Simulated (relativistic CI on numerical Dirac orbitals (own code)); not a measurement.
# Forbidden transitions in Bh LXXXVI

These numbers are calculated, not measured: Dirac-Coulomb-Breit CI, orbitals from a KLI potential per configuration, QED by a radiative potential, unscaled Slater integrals (own radial code, finite nucleus).

Configurations in the expansion (outside the closed core [Ne]): 3s²3p⁶3d⁴, 3s²3p⁵3d⁵, 3s²3p⁴3d⁶, 3s3p⁶3d⁵, 3p⁶3d⁶, 3s3p⁵3d⁶, 3s²3p⁶3d³4s, 3s²3p⁶3d³4p, 3s²3p⁴3d⁵4s, 3s²3p⁶3d³4d, 3s²3p⁵3d⁴4s, 3s²3p⁶3d³4f, 3s²3p⁴3d⁵4p, 3s²3p⁶3d²4s², 3s²3p⁵3d⁴4p, 3s²3p⁶3d²4s4p, 3s²3p⁵3d⁴4f, 3s²3p⁶3d³5s, 3s²3p⁵3d³4s², 3s²3p⁶3d³5p, 3s²3p⁶3d²4p4d, 3p⁶3d⁵4s. Levels of other configurations are missing.

```csv
λ vac (Å),Lower,Upper,Type,A (s⁻¹),E lower (10³ cm⁻¹),E upper (10³ cm⁻¹)
27.260,3s²3p⁶3d⁴ ³H5 [10],3s²3p⁶3d⁴ ¹G4 [32],M1,1.93e+08,6538.0,10206.4
28.186,3s²3p⁶3d⁴ ³F3 [13],3s²3p⁶3d⁴ ¹G4 [32],M1,1.82e+08,6658.5,10206.4
28.388,3s²3p⁶3d⁴ ³F3 [5],3s²3p⁶3d⁴ ³F4 [17],M1,1.65e+08,3421.4,6944.0
28.605,3s²3p⁶3d⁴ ¹D2 [4],3s²3p⁶3d⁴ ³F2 [16],M1,1.41e+08,3385.7,6881.6
28.869,3s²3p⁶3d⁴ ⁵D3 [9],3s²3p⁶3d⁴ ³F2 [29],M1,2.62e+08,6528.0,9991.9
28.900,3s²3p⁶3d⁴ ³F3 [5],3s²3p⁶3d⁴ ³F2 [16],M1,4.46e+08,3421.4,6881.6
28.937,3s²3p⁶3d⁴ ³D1 [28],3s²3p⁶3d⁴ ³P2 [71],M1,5.39e+08,9877.7,13333.5
29.220,3s²3p⁶3d⁴ ⁵D2 [6],3s²3p⁶3d⁴ ³D1 [28],M1,6.49e+08,6455.4,9877.7
29.227,3s²3p⁶3d⁴ ⁵D4 [24],3s²3p⁶3d⁴ ³F4 [70],M1,7.61e+08,9780.7,13202.1
29.380,3s²3p⁶3d⁴ ⁵D0 [7],3s²3p⁶3d⁴ ³D1 [28],M1,5.72e+08,6474.1,9877.7
29.416,3s²3p⁶3d⁴ ⁵D3 [25],3s²3p⁶3d⁴ ³F4 [70],M1,4.92e+08,9802.6,13202.1
29.584,3s²3p⁶3d⁴ ³F2 [16],3s²3p⁶3d⁴ ¹D2 [35],M1,3.27e+08,6881.6,10261.8
29.604,3s²3p⁶3d⁴ ³H4 [8],3s²3p⁶3d⁴ ³G5 [27],M1,1.22e+08,6486.9,9864.8
29.810,3s²3p⁶3d⁴ ¹G4 [3],3s²3p⁶3d⁴ ³F3 [13],M1,2.94e+08,3303.9,6658.5
29.853,3s²3p⁶3d⁴ ³F3 [13],3s²3p⁶3d⁴ ³D3 [30],M1,3.10e+08,6658.5,10008.3
29.876,3s²3p⁶3d⁴ ⁵D2 [6],3s²3p⁶3d⁴ ⁵D3 [25],M1,7.78e+08,6455.4,9802.6
29.922,3s²3p⁶3d⁴ ³F2 [16],3s²3p⁶3d⁴ ³F3 [33],M1,2.20e+08,6881.6,10223.7
29.926,3s²3p⁶3d⁴ ³F2 [29],3s²3p⁶3d⁴ ³P2 [71],M1,4.38e+08,9991.9,13333.5
29.964,3s²3p⁶3d⁴ ³G5 [27],3s²3p⁶3d⁴ ³F4 [70],M1,1.98e+08,9864.8,13202.1
29.999,3s²3p⁶3d⁴ ³F3 [13],3s²3p⁶3d⁴ ³F2 [29],M1,2.94e+08,6658.5,9991.9
30.059,3s²3p⁶3d⁴ ³H5 [10],3s²3p⁶3d⁴ ³G5 [27],M1,1.83e+08,6538.0,9864.8
30.116,3s²3p⁶3d⁴ ¹D2 [4],3s²3p⁶3d⁴ ³F2 [15],M1,1.70e+08,3385.7,6706.2
30.166,3s²3p⁶3d⁴ ³H5 [10],3s²3p⁶3d⁴ ³H6 [26],M1,2.98e+08,6538.0,9853.1
30.227,3s²3p⁶3d⁴ ¹I6 [11],3s²3p⁶3d⁴ ³G5 [27],M1,1.38e+08,6556.5,9864.8
30.335,3s²3p⁶3d⁴ ¹I6 [11],3s²3p⁶3d⁴ ³H6 [26],M1,2.66e+08,6556.5,9853.1
30.353,3s²3p⁶3d⁴ ⁵D1 [2],3s²3p⁶3d⁴ ⁵D0 [7],M1,1.39e+09,3179.6,6474.1
30.360,3s²3p⁶3d⁴ ³H4 [8],3s²3p⁶3d⁴ ⁵D4 [24],M1,8.86e+08,6486.9,9780.7
30.435,3s²3p⁶3d⁴ ³F2 [15],3s²3p⁶3d⁴ ³F2 [29],M1,2.93e+08,6706.2,9991.9
30.491,3s²3p⁶3d⁴ ³F4 [17],3s²3p⁶3d⁴ ³F3 [33],M1,3.39e+08,6944.0,10223.7
30.527,3s²3p⁶3d⁴ ⁵D1 [2],3s²3p⁶3d⁴ ⁵D2 [6],M1,9.00e+08,3179.6,6455.4
30.538,3s²3p⁶3d⁴ ⁵D3 [9],3s²3p⁶3d⁴ ⁵D3 [25],M1,4.67e+08,6528.0,9802.6
30.570,3s²3p⁶3d⁴ ¹D2 [4],3s²3p⁶3d⁴ ³D1 [12],M1,5.87e+08,3385.7,6656.9
30.652,3s²3p⁶3d⁴ ³F4 [17],3s²3p⁶3d⁴ ¹G4 [32],M1,1.99e+08,6944.0,10206.4
30.744,3s²3p⁶3d⁴ ⁵D3 [9],3s²3p⁶3d⁴ ⁵D4 [24],M1,2.75e+08,6528.0,9780.7
30.834,3s²3p⁶3d⁴ ³F3 [5],3s²3p⁶3d⁴ ³G4 [14],M1,1.13e+08,3421.4,6664.6
30.891,3s²3p⁶3d⁴ ³F3 [5],3s²3p⁶3d⁴ ³F3 [13],M1,1.10e+08,3421.4,6658.5
30.921,3s²3p⁶3d⁴ ¹G4 [3],3s²3p⁶3d⁴ ³H5 [10],M1,3.19e+08,3303.9,6538.0
31.047,3s²3p⁶3d⁴ ³D1 [12],3s²3p⁶3d⁴ ³D1 [28],M1,3.23e+08,6656.9,9877.7
31.247,3s²3p⁶3d⁴ ³G4 [14],3s²3p⁶3d⁴ ³G5 [27],M1,2.65e+08,6664.6,9864.8
31.417,3s²3p⁶3d⁴ ¹G4 [3],3s²3p⁶3d⁴ ³H4 [8],M1,6.29e+08,3303.9,6486.9
31.451,3s²3p⁶3d⁴ ³P0 [1],3s²3p⁶3d⁴ ⁵D1 [2],M1,6.97e+08,0.0,3179.6
31.823,3s²3p⁶3d⁴ ¹D2 [4],3s²3p⁶3d⁴ ⁵D3 [9],M1,2.85e+08,3385.7,6528.0
32.189,3s²3p⁶3d⁴ ³F3 [5],3s²3p⁶3d⁴ ⁵D3 [9],M1,3.97e+08,3421.4,6528.0
32.576,3s²3p⁶3d⁴ ¹D2 [4],3s²3p⁶3d⁴ ⁵D2 [6],M1,1.86e+08,3385.7,6455.4
32.621,3s²3p⁶3d⁴ ³F3 [5],3s²3p⁶3d⁴ ³H4 [8],M1,7.18e+07,3421.4,6486.9
```

Terms are leading LS components. Brackets give the number of a level in order of energy, since labels repeat. The list gives strong lines, with weight on those to low levels, among the lowest 400 of 9917 levels, so that lines to higher ones, which can be the strongest, are missing. Levels whose partners in the same complex of configurations lie outside the list can be far off, and so can their lines. Rates are taken at the computed energies, electric ones in the length gauge.

At this charge energies of transitions that change n are usually good to better than 1 %, and those within a shell (Δn = 0) to a few per cent.

From the table, what is the radiative lifetime of 3s²3p⁶3d⁴ ³G5?

The listed rates from this level add up to about 7.07e+08 s⁻¹, 100 % of its decay; with all channels τ = 1.41e-09 s.

LS names give the leading component of a level, which can be under half, so a name can repeat, a term be missing and a line seem to break the LS rules.

Run time: the run behind this took 20 s (wall time) on one thread (processor not recorded).
